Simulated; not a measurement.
Species: Am V. Configuration: [Rn] 5f5 (the NIST ground configuration). All-electron calculation, Dirac Kohn-Sham, LDA (Slater exchange, VWN5 correlation), spin-unpolarised, spherical densities, point nucleus; open shells fill j = l - 1/2 first. Program: a radial shooting solver on a logarithmic mesh with Libxc functionals.

Normalised radial functions P(r) = r R(r) (large component), r in bohr:

```
   r/bohr * 5d3/2, o 5d5/2, + 6s1/2 (the largest magnitude, 1.28, reaches the edge; | marks zero, & curves that meet)
0.0005268                             &+
0.0007083                             &+
0.0009447                             & +
  0.00127                             & +
 0.001694                             & +
 0.002278                             & +
 0.003062                             &  +
 0.004084                             &  +
 0.005491                             &  +
 0.007324                             &  +
 0.009847                             & +
  0.01324                             o&
  0.01766                            +|&
  0.02374                          +  | &
  0.03166                         +   |  o*
  0.04257                         +   |     &
  0.05723                            +|        &
  0.07633                             |   +      &
   0.1026                             |     +  *o
   0.1369                             | *&
    0.184                    * o +    |
   0.2474              &     +        |
     0.33                  o*        +|
   0.4437                             |    o *  +
   0.5918                             |         +           o*
   0.7956                        +    |                          &
     1.07         +                   |                 *o
    1.427        +                    |       *o
    1.918                 +           | &
    2.558                         +   &
     3.44                            +&
    4.625                             &
```

5d3/2: eigenvalue -160.87 eV, 2 radial nodes at r = 0.146, 0.398 bohr, <r> = 0.805 bohr, 90 % of the charge inside 1.17 bohr. 5d5/2: eigenvalue -150.58 eV, 2 radial nodes at r = 0.152, 0.411 bohr, <r> = 0.833 bohr, 90 % of the charge inside 1.21 bohr. 6s1/2: eigenvalue -91.988 eV, 5 radial nodes at r = 0.0145, 0.0602, 0.155, 0.340, 0.731 bohr, <r> = 1.35 bohr, 90 % of the charge inside 1.91 bohr.

The calculation behind this needed 0.17 s of wall time on one thread (processor not recorded).
